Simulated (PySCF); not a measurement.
C4HBCl2.
Atom-mapped SMILES: `[CH:1]#[C:2][C:3]#[C:4][B:5]([Cl:6])[Cl:7]` (hydrogens: H8 on C1)

Computed, not measured: PBE0-D3(BJ)/def2-SVP geometry optimisation, gas phase (PySCF 2.14.0).

Some entries are withheld. Bonds in one row agree within 0.01 Å.

```json
{"coordinate": "C1≡C2", "value": "1.217 Å"}
{"coordinate": "C2–C3", "value": "?"}
{"coordinate": "C3≡C4", "value": "1.226 Å"}
{"coordinate": "C4–B5", "value": "?"}
{"coordinate": "B5–Cl6, B5–Cl7", "value": "?"}
{"coordinate": "C1–H8", "value": "1.075 Å"}
{"coordinate": "C1–C2–C3", "value": "?"}
{"coordinate": "C2–C3–C4", "value": "?"}
{"coordinate": "C3–C4–B5", "value": "179.7°"}
{"coordinate": "C4–B5–Cl6", "value": "?"}
{"coordinate": "Cl6–B5–Cl7", "value": "119.6°"}
```

Question: Estimate the withheld lengths and angles.

Answer: 
- C2–C3 = 1.366 Å, drawn single (both ends alkyne carbon); 0.01 Å below the sum of covalent radii, 1.38 Å.
- C4–B5 = 1.509 Å, drawn single (alkyne carbon to three-coordinate boron); 0.02 Å below the sum of covalent radii, 1.53 Å.
- B5–Cl6, B5–Cl7 = 1.748 Å, drawn single (ends: three-coordinate boron; chlorine bonded to B); 0.11 Å below the sum of covalent radii, 1.86 Å.
- C1–C2–C3 = 179.7°, at the alkyne carbon; the outer atoms are 2.583 Å apart.
- C2–C3–C4 = 179.9°, at the alkyne carbon; the outer atoms are 2.592 Å apart.
- C4–B5–Cl6 = 120.2°, at the three-coordinate boron; the outer atoms are 2.826 Å apart.

Radii are Cordero's, carbon taken as 0.76, 0.73 or 0.69 Å for four, three, and two or fewer neighbours.

Not checked by PBE0-D3(BJ)/def2-SVP frequencies.

Time: 48 s wall; peak memory 0.44 GiB. Hardware: one thread of an Arm Neoverse V1, no GPU, shared host with 32 logical CPUs at a one-minute load of 17. That covers the optimisation of the geometry.
